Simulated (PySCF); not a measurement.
## How methods differ on the ionisation energy of Th⁵⁰⁺

Th⁵⁰⁺ [Kr] 4d4 (5D) → Th⁵¹⁺ [Kr] 4d3 (4F), as a difference of total energies. Computed with PySCF 2.14 in an uncontracted even-tempered set (18 s from 6.6 bohr⁻², ratio 2.5; 14 p from 8.6 bohr⁻², ratio 2.5; 8 d from 8.6 bohr⁻², ratio 2.5; 4 f from 37 bohr⁻², ratio 2.7; 3 g from 55 bohr⁻², ratio 2.7), with scalar relativity by spin-free X2C-1e. The calculations carry no spin-orbit coupling.

```
method  ionisation energy (eV)
   UHF                  2839.0
M06-2X                  2841.6
 B97-3                  2840.4
```

Spin-orbit coupling is strong in these open shells (close to jj coupling). The scalar numbers leave it out and a first-order estimate fails, so it can dominate the gap to the real levels.

Breit and QED terms and the two-electron picture change are absent.

For comparison: 2864 ± 4 eV (theoretical estimate listed by NIST; NIST Atomic Spectra Database, ionization energies).
